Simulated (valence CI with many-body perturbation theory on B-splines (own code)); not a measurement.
# Cm⁸²⁺: electric-dipole lines

Method: relativistic CI+MBPT: four valence electrons over a frozen Dirac-Fock core [Ne], a basis of 11 s, 11 p, 9 d, 7 f, 5 g, 2 h, 1 i functions for each j, with the one-electron correlation potential Σ1 (screened to all orders), the two-electron term Σ2, the three-electron term Σ3, Breit, model QED; selected single and double excitations, second order for the rest (own B-spline code, finite nucleus).

No measured spectrum was set against this ion. As an estimate, large intervals hold to a few tenths of a per cent, small ones and those within an open d or f shell to about a per cent.

Lines 151 to 200 of 279 in falling wavelength, among levels below 28996 × 10³ cm⁻¹, chosen from the strongest by gf and those to the six lowest levels. Wavelengths and rates use the calculated energies. Electric multipoles are in the length gauge, E1 and E2 with the static RPA response of the core. Weak lines are less certain than strong ones. Lines between different terms over intervals too small for the method are left out, as are lines whose strength nearly cancels. The highest levels of a list are the least certain.

Levels are named by their leading jj configuration (3d3/2^4 stands for four electrons in 3d with j = 3/2), which in mixed levels can hold well under half, so a name can repeat and another be missing. Letters in brackets count levels of one name in rising energy.

```
λ vac (nm)                           Upper                   Lower   A (s⁻¹)  S (a.u.) with core polarisation  S without
    0.7827       (3p1/2^2 3p3/2 3d3/2) J=0  (3s 3p1/2^2 3d3/2) J=1  3.35e+12                         7.92e-04   8.01e-04
    0.7821  (3s 3p1/2 3p3/2 3d3/2) J=2 [b]  (3s 3p1/2^2 3p3/2) J=1  1.24e+12                         1.46e-03   1.48e-03
    0.7810      (3s 3p1/2 3p3/2^2) J=2 [b]  (3s^2 3p1/2 3p3/2) J=1  1.21e+12                         1.42e-03   1.44e-03
    0.7809           (3p1/2^2 3p3/2^2) J=0  (3s 3p1/2^2 3p3/2) J=1  1.08e+13                         2.53e-03   2.56e-03
    0.7807  (3s 3p1/2 3p3/2 3d3/2) J=3 [b]  (3s^2 3p1/2 3d3/2) J=2  6.21e+12                         1.02e-02   1.03e-02
    0.7799  (3s 3p1/2 3p3/2 3d5/2) J=2 [c]  (3s^2 3p1/2 3d5/2) J=3  7.79e+11                         9.12e-04   9.21e-04
    0.7795      (3s 3p1/2 3d3/2^2) J=2 [b]  (3s 3p1/2^2 3d3/2) J=1  1.14e+13                         1.33e-02   1.35e-02
    0.7794  (3s 3p1/2 3p3/2 3d5/2) J=3 [d]  (3s^2 3p1/2 3d5/2) J=3  9.15e+12                         1.50e-02   1.51e-02
    0.7790      (3s 3p1/2 3p3/2^2) J=1 [a]  (3s^2 3p1/2 3p3/2) J=1  8.57e+12                         6.00e-03   6.06e-03
    0.7783  (3s 3p1/2 3p3/2 3d5/2) J=2 [c]  (3s^2 3p1/2 3d5/2) J=2  3.31e+12                         3.85e-03   3.89e-03
    0.7779  (3s 3p1/2 3p3/2 3d5/2) J=1 [c]  (3s^2 3p1/2 3d5/2) J=2  2.52e+12                         1.76e-03   1.78e-03
    0.7778  (3s 3p1/2 3p3/2 3d5/2) J=3 [d]  (3s^2 3p1/2 3d5/2) J=2  8.61e+12                         1.40e-02   1.42e-02
    0.7773       (3p1/2^2 3p3/2 3d3/2) J=1  (3s 3p1/2^2 3d3/2) J=1  4.16e+12                         2.89e-03   2.93e-03
    0.7773  (3s 3p1/2 3p3/2 3d3/2) J=1 [b]  (3s^2 3p1/2 3d3/2) J=2  4.46e+12                         3.10e-03   3.13e-03
    0.7763           (3p1/2^2 3p3/2^2) J=2  (3s 3p1/2^2 3p3/2) J=2  1.64e+12                         1.89e-03   1.91e-03
    0.7755  (3s 3p1/2 3p3/2 3d3/2) J=3 [c]  (3s^2 3p1/2 3d3/2) J=2  2.44e+13                         3.92e-02   3.97e-02
    0.7749      (3s 3p1/2 3p3/2^2) J=1 [b]  (3s^2 3p1/2 3p3/2) J=2  2.92e+13                         2.01e-02   2.03e-02
    0.7747  (3s 3p1/2 3p3/2 3d3/2) J=1 [c]  (3s^2 3p1/2 3d3/2) J=2  2.88e+13                         1.98e-02   2.00e-02
    0.7741       (3p1/2^2 3p3/2 3d3/2) J=3  (3s 3p1/2^2 3d3/2) J=2  2.61e+13                         4.19e-02   4.24e-02
    0.7728  (3s 3p1/2 3p3/2 3d3/2) J=2 [c]  (3s^2 3p1/2 3d3/2) J=2  5.22e+12                         5.95e-03   6.02e-03
    0.7722  (3s 3p1/2 3p3/2 3d3/2) J=1 [b]  (3s 3p1/2^2 3p3/2) J=1  1.26e+12                         8.62e-04   8.72e-04
    0.7721  (3s 3p1/2 3p3/2 3d5/2) J=2 [d]  (3s^2 3p1/2 3d5/2) J=3  2.37e+13                         2.70e-02   2.73e-02
    0.7705  (3s 3p1/2 3p3/2 3d5/2) J=2 [d]  (3s^2 3p1/2 3d5/2) J=2  6.06e+12                         6.84e-03   6.92e-03
    0.7696  (3s 3p1/2 3p3/2 3d3/2) J=1 [c]  (3s 3p1/2^2 3p3/2) J=1  2.82e+11                         1.90e-04   1.93e-04
    0.7692      (3s 3p1/2 3p3/2^2) J=1 [b]  (3s^2 3p1/2 3p3/2) J=1  7.44e+12                         5.02e-03   5.07e-03
    0.7677  (3s 3p1/2 3p3/2 3d3/2) J=2 [c]  (3s 3p1/2^2 3p3/2) J=1  1.82e+12                         2.03e-03   2.06e-03
    0.7667  (3s 3p1/2 3p3/2 3d3/2) J=2 [b]  (3s 3p1/2^2 3p3/2) J=2  2.87e+12                         3.19e-03   3.23e-03
    0.7654              (3s^2 3d3/2^2) J=2  (3s^2 3p1/2 3d3/2) J=1  5.94e+13                         6.57e-02   6.65e-02
    0.7605  (3s 3p1/2 3p3/2 3d3/2) J=3 [b]  (3s 3p1/2^2 3p3/2) J=2  2.02e+13                         3.07e-02   3.10e-02
    0.7601          (3s^2 3p3/2 3d3/2) J=3  (3s^2 3p1/2 3p3/2) J=2  2.38e+13                         3.61e-02   3.65e-02
    0.7579  (3s 3p1/2 3p3/2 3d3/2) J=2 [d]  (3s^2 3p1/2 3d3/2) J=2  1.68e+13                         1.80e-02   1.82e-02
    0.7573  (3s 3p1/2 3p3/2 3d3/2) J=1 [b]  (3s 3p1/2^2 3p3/2) J=2  2.21e+13                         1.42e-02   1.44e-02
    0.7558          (3s^2 3d3/2 3d5/2) J=3  (3s^2 3p1/2 3d5/2) J=3  3.14e+13                         4.68e-02   4.73e-02
    0.7556  (3s 3p1/2 3p3/2 3d3/2) J=3 [c]  (3s 3p1/2^2 3p3/2) J=2  4.74e+12                         7.07e-03   7.15e-03
    0.7555  (3s 3p1/2 3p3/2 3d3/2) J=1 [d]  (3s^2 3p1/2 3d3/2) J=2  5.52e+11                         3.52e-04   3.56e-04
    0.7553      (3s 3p1/2 3d3/2^2) J=1 [a]  (3s 3p1/2^2 3d3/2) J=2  1.56e+13                         9.95e-03   1.01e-02
    0.7548  (3s 3p1/2 3p3/2 3d3/2) J=1 [c]  (3s 3p1/2^2 3p3/2) J=2  3.11e+12                         1.98e-03   2.01e-03
    0.7543          (3s^2 3d3/2 3d5/2) J=3  (3s^2 3p1/2 3d5/2) J=2  1.58e+13                         2.35e-02   2.37e-02
    0.7532          (3s^2 3p3/2 3d3/2) J=1  (3s^2 3p1/2 3p3/2) J=2  3.25e+12                         2.06e-03   2.08e-03
    0.7531  (3s 3p1/2 3p3/2 3d3/2) J=2 [d]  (3s 3p1/2^2 3p3/2) J=1  1.35e+13                         1.42e-02   1.44e-02
    0.7530  (3s 3p1/2 3p3/2 3d3/2) J=2 [c]  (3s 3p1/2^2 3p3/2) J=2  3.44e+13                         3.63e-02   3.67e-02
    0.7521          (3s^2 3p3/2 3d3/2) J=2  (3s^2 3p1/2 3p3/2) J=2  4.58e+13                         4.81e-02   4.87e-02
    0.7509          (3s^2 3d3/2 3d5/2) J=4  (3s^2 3p1/2 3d5/2) J=3  3.82e+13                         7.18e-02   7.27e-02
    0.7506  (3s 3p1/2 3p3/2 3d3/2) J=1 [d]  (3s 3p1/2^2 3p3/2) J=1  5.30e+13                         3.32e-02   3.36e-02
    0.7505      (3s 3p1/2 3d3/2^2) J=1 [b]  (3s 3p1/2^2 3d3/2) J=2  8.81e+12                         5.51e-03   5.58e-03
    0.7503      (3s 3p1/2 3d3/2^2) J=1 [a]  (3s 3p1/2^2 3d3/2) J=1  2.12e+13                         1.33e-02   1.34e-02
    0.7501          (3s 3p1/2 3d3/2^2) J=0  (3s 3p1/2^2 3d3/2) J=1  4.16e+13                         8.66e-03   8.76e-03
    0.7500          (3s^2 3d3/2 3d5/2) J=2  (3s^2 3p1/2 3d5/2) J=3  1.12e+13                         1.17e-02   1.18e-02
    0.7492          (3s^2 3d3/2^2) J=0 [b]  (3s^2 3p1/2 3d3/2) J=1  9.01e+13                         1.87e-02   1.89e-02
    0.7485      (3s 3p1/2 3d3/2^2) J=2 [c]  (3s 3p1/2^2 3d3/2) J=2  4.72e+13                         4.88e-02   4.94e-02
```

Timing: the run behind this needed 3.8 min of wall time on one thread of Arm Neoverse V1. The host was shared with other jobs, which can slow a run.
